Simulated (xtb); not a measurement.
F4MoO (SMILES [O]=[Mo]([F])([F])([F])[F]), singlet, at a GFN2-xTB geometry (such geometries of metal compounds can be far from the true shape). Base run: GFN1-xTB (xtb).

xtb was given this input:
```
$ xtb mol.xyz --gfn 1 --chrg 0 --uhf 0 --json

# file mol.xyz
6

Mo     0.06147091    -0.03387881     0.05793728
O      1.14984763    -0.63372208     1.08374922
F     -1.12609422     0.62063073    -1.06136126
F      0.00314904     1.59071839     0.78506936
F      1.03705102    -0.28749738    -1.41017703
F     -1.22305687    -1.20244210     0.45276230
```

Each row names what was changed in the base input (with any setting that the change needs).

| change | ΔE vs base (kcal/mol) | SCF cycles | dipole (D) |
|---|---|---|---|
| base | 0.000 | 10 | 1.91 |
| charge = 0; multiplicity = 3 | 147.6 | 18 | 0.58 |
| charge = 2; multiplicity = 1 | 1009.7 | 22 | - |
| charge = 1; multiplicity = 4 | 581.7 | 20 | - |
| charge = -1; multiplicity = 2 | -118.1 | 9 | - |
| charge = 1; multiplicity = 2 | 420.9 | 22 | - |
| charge = 0; multiplicity = 5 | 314.7 | 21 | 0.09 |

All states are at the same geometry, so the differences are vertical. In GFN-xTB differences between charges lack an empirical shift and aren't ionisation energies, and spin states lack spin polarisation.
